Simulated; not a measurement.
cis-[VBr2(ox)2]2- (VC₄Br₂O₈²⁻). Total charge -2; doublet. Geometry PBE-D4/def2-SVP; atoms count from 1.

| atom | x (Å) | y (Å) | z (Å) |
| --- | --- | --- | --- |
| Br1 | 2.929 | -0.510 | 1.378 |
| Br2 | 2.476 | 0.712 | -2.025 |
| C3 | -0.737 | 0.758 | 2.029 |
| C4 | -0.125 | 2.090 | 1.458 |
| C5 | -0.310 | -2.106 | -1.406 |
| C6 | -1.137 | -0.828 | -1.805 |
| O7 | -0.264 | -0.272 | 1.390 |
| O8 | -1.542 | 0.767 | 2.958 |
| O9 | -0.388 | 3.202 | 1.889 |
| O10 | 0.713 | 1.818 | 0.471 |
| O11 | 0.714 | -1.764 | -0.642 |
| O12 | -0.585 | -3.238 | -1.773 |
| O13 | -2.134 | -0.904 | -2.518 |
| O14 | -0.603 | 0.239 | -1.286 |
| V15 | 0.993 | 0.037 | -0.119 |

Single mean-field runs in def2-TZVP are fitted with def2-universal-jkfit. A multiply charged anion in the gas phase is held together partly by the finite basis.

Problem. Estimate the Mulliken populations from the PBE0/def2-TZVP orbitals of the program.

Solution. 
```json
{"atom": "Br1", "charge (e)": "-0.49", "spin (α − β)": "-0.02", "d electrons": "–"}
{"atom": "Br2", "charge (e)": "-0.49", "spin (α − β)": "-0.02", "d electrons": "–"}
{"atom": "C3", "charge (e)": "0.27", "spin (α − β)": "0.00", "d electrons": "–"}
{"atom": "C4", "charge (e)": "0.29", "spin (α − β)": "0.00", "d electrons": "–"}
{"atom": "C5", "charge (e)": "0.29", "spin (α − β)": "0.00", "d electrons": "–"}
{"atom": "C6", "charge (e)": "0.27", "spin (α − β)": "0.00", "d electrons": "–"}
{"atom": "O7", "charge (e)": "-0.31", "spin (α − β)": "-0.02", "d electrons": "–"}
{"atom": "O8", "charge (e)": "-0.40", "spin (α − β)": "0.01", "d electrons": "–"}
{"atom": "O9", "charge (e)": "-0.37", "spin (α − β)": "-0.01", "d electrons": "–"}
{"atom": "O10", "charge (e)": "-0.34", "spin (α − β)": "-0.04", "d electrons": "–"}
{"atom": "O11", "charge (e)": "-0.34", "spin (α − β)": "-0.04", "d electrons": "–"}
{"atom": "O12", "charge (e)": "-0.37", "spin (α − β)": "-0.01", "d electrons": "–"}
{"atom": "O13", "charge (e)": "-0.40", "spin (α − β)": "0.01", "d electrons": "–"}
{"atom": "O14", "charge (e)": "-0.31", "spin (α − β)": "-0.02", "d electrons": "–"}
{"atom": "V15", "charge (e)": "0.70", "spin (α − β)": "1.15", "d electrons": "3.22"}
```
Mulliken values depend strongly on the basis.

Problem. Where does the spin sit?

Solution. Summed by element: Br -0.03, C 0.00, O -0.12, V 1.15, of 1 unpaired in all. Largest on single atoms: V15 1.15, O11 -0.04, O10 -0.04.

Problem. And the Mayer bond orders between heavy atoms (over 0.3)?

Solution. Br1–V15 0.84 (2.51 Å); Br2–V15 0.84 (2.51 Å); O7–V15 0.69 (1.99 Å); O10–V15 0.84 (1.90 Å); O11–V15 0.84 (1.90 Å); O14–V15 0.69 (1.99 Å); C3–C4 0.88 (1.57 Å); C3–O7 1.35 (1.30 Å); C3–O8 2.00 (1.23 Å); C4–O9 2.04 (1.22 Å); C4–O10 1.22 (1.32 Å); C5–C6 0.88 (1.57 Å); C5–O11 1.22 (1.32 Å); C5–O12 2.04 (1.22 Å); C6–O13 2.00 (1.23 Å); C6–O14 1.35 (1.30 Å).
